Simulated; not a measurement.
`[SiH3][CH2][ZnH]` + `N=C(F)F` → `FC(F)=N[SiH3]` + `[CH3][ZnH]` at 500 K and 1 bar (ligand exchange at the Si–C bond).

Gas-phase electronic energies from the program, PBE0-D4/def2-TZVP geometries. CCSD(T)/CBS is the MP2 limit (def2-TZVPP, def2-QZVPP) plus CCSD(T) − MP2 in def2-TZVPP, frozen cores. Scalar relativity is left out up to krypton. Each species was taken in one conformer, which may not be the lowest.

```csv
species,CCSD(T)/CBS energy (Eh),H − E (kJ/mol),S (J/(mol·K))
`[SiH3][CH2][ZnH]`,-2109.10255,189.7,375.9
`N=C(F)F`,-292.91376,92.9,298.1
`FC(F)=N[SiH3]`,-583.21240,147.7,381.8
`[CH3][ZnH]`,-1818.81862,134.5,288.1
```

H − E and S are ideal-gas, rigid-rotor, harmonic terms from PBE0-D4/def2-TZVP, for one conformer and one mirror image of each species. 1 Eh = 2625.50 kJ/mol, R = 8.31446 J/(mol·K).

Task: By hand: ΔE, ΔH, ΔS and ΔG.

Result: ΔE = (-583.21240) + (-1818.81862) − (-2109.10255) − (-292.91376) = -0.01471 Eh = -38.6 kJ/mol. Δ(H − E) = 147.7 + 134.5 − 189.7 − 92.9 = -0.4, so ΔH = -39.0 kJ/mol. ΔS = 381.8 + 288.1 − 375.9 − 298.1 = -4.1 J/(mol·K). ΔG = -39.0 − 500 × (-4.1)/1000 = -37.0 kJ/mol.

Task: By hand: the equilibrium constant, and the temperature at which ΔG would vanish if ΔH and ΔS stayed fixed.

Result: log₁₀ K = −ΔG/(RT ln 10) = 3.9. ΔG = 0 at ΔH/ΔS = 9512 K, far beyond where these terms or the molecules hold.

The number of gas molecules stays the same, so ΔS is small and ΔH decides. A doubt of 5 kJ/mol in ΔE shifts log₁₀ K by 0.5 here. Other conformers and mirror images would add mixing entropy, several J/(mol·K) or more a flexible species. These are equilibria of isolated gas molecules and say nothing of rates. Largest T1 diagnostic: 0.014 (customary marks: 0.02 for closed shells, 0.045 for open ones).

Wall-clock times of runs on species here (5 to 9 atoms): PBE0-D4/def2-TZVPP single point (4 runs), 1 to 3.3 s each on 2 to 4 threads; MP2/def2-QZVPP single point (2 runs), 11 to 21 s each on 2 threads; PBE0-D4/def2-TZVP relaxation (4 runs), 3.7 to 55 s each on 2 to 4 threads; PBE0-D4/def2-TZVP vibrational analysis (4 runs), 20 s to 2.3 min each on 2 to 4 threads; CCSD(T)/def2-TZVPP single point (2 runs), 29 s to 2.2 min each on 2 threads. They ran on various Arm Neoverse and Intel Xeon processors. The hosts were shared, so the times are rough. The program was a development build.
